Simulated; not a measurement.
Reactions of `F[CH]([SiH3])[ZnH]`.

Gas-phase electronic energies from the program, PBE0-D4/def2-TZVP geometries. CCSD(T)/CBS adds triple-zeta CCSD(T) − MP2 to the extrapolated MP2 energy (def2 sets, frozen cores). This one scheme is used for every species. For Ge outer-core shells are correlated without core-valence functions, which leaves a few kJ/mol of doubt a bond. Scalar relativity is left out up to krypton. One conformer a species, not always the lowest. Close contacts that the SMILES don't draw, and that count in the energies: Zn···N 2.48 Å in `NC[CH2][ZnH]`.

(1) Order these by ΔE at CCSD(T)/CBS, lowest first. (An estimate is asked.)
A. `F[CH]([SiH3])[ZnH]` + `O[Si]1(O)CO1` → `O[Si]1(O[SiH3])CO1` + `F[CH2][ZnH]`
B. `F[CH]([SiH3])[ZnH]` + `CCN` → `NC[CH2][ZnH]` + `FC[SiH3]`
C. `F[CH]([SiH3])[ZnH]` + `[OH][GeH3]` → `[ZnH][O][GeH3]` + `FC[SiH3]`
D. `F[CH]([SiH3])[ZnH]` + dimethylamine → `C[N](C)[ZnH]` + `FC[SiH3]`
E. `F[CH]([SiH3])[ZnH]` + `N#CO` → `N#COC(F)[SiH3]` + `[ZnH2]`
F. `F[CH]([SiH3])[ZnH]` + `C[SiH2]O` → `C[SiH2][O][ZnH]` + `FC[SiH3]`
G. `F[CH]([SiH3])[ZnH]` + `O=CO[SiH2][SiH2]O` → `O[SiH2][SiH2][ZnH]` + `O=COC(F)[SiH3]`

Largest T1 diagnostic: 0.016, for `[ZnH2]`.

Results:

(1) A (-109.6 kJ/mol), F (-101.2 kJ/mol), C (-88.7 kJ/mol), D (-33.6 kJ/mol), B (-11.1 kJ/mol), E (+43.4 kJ/mol), G (+100.9 kJ/mol).

Wall-clock times of runs on species here: PBE0-D4/def2-TZVP vibrational analysis (15 runs), 9 s to 3 min each. They ran on 2 to 4 threads of various AMD EPYC, Arm Neoverse and Intel Xeon processors (where recorded), plus one NVIDIA H100 GPU for one of the runs. Some shared hosts and GPUs; development build.
